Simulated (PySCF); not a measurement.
Ligands exchanged one at a time, In N(CH3)2-H. Gas-phase values, no solvent. One relaxed conformer stands for each flexible species; it need not be the lowest. Strings in code marks are SMILES.

The HOMO from two functionals at the same geometries (CAM-B3LYP-D3(BJ)/def2-SVP), both in PySCF: PBE-D3(BJ)/def2-TZVP and CAM-B3LYP-D3(BJ)/def2-TZVP. 

```tsv
species	PBE-D3(BJ)/def2-TZVP (eV)	CAM-B3LYP-D3(BJ)/def2-TZVP (eV)
0 of 3 N(CH3)2 replaced by H	-4.38	-6.97
1 of 3 N(CH3)2 replaced by H (`C[N]([InH][N](C)C)C` (C–N–In–N torsion -170°, N–In–N–C torsion 9°))	-4.40	-6.93
2 of 3 N(CH3)2 replaced by H	-4.83	-7.27
3 of 3 N(CH3)2 replaced by H (`[InH3]`)	-6.99	-9.55
```

Over these rows, drawn at random from the members with no instability flagged (it was tested for open shells, ions and some series alone), PBE minus CAM-B3LYP-D3(BJ): mean +2.53 eV, from +2.45 eV to +2.60 eV.
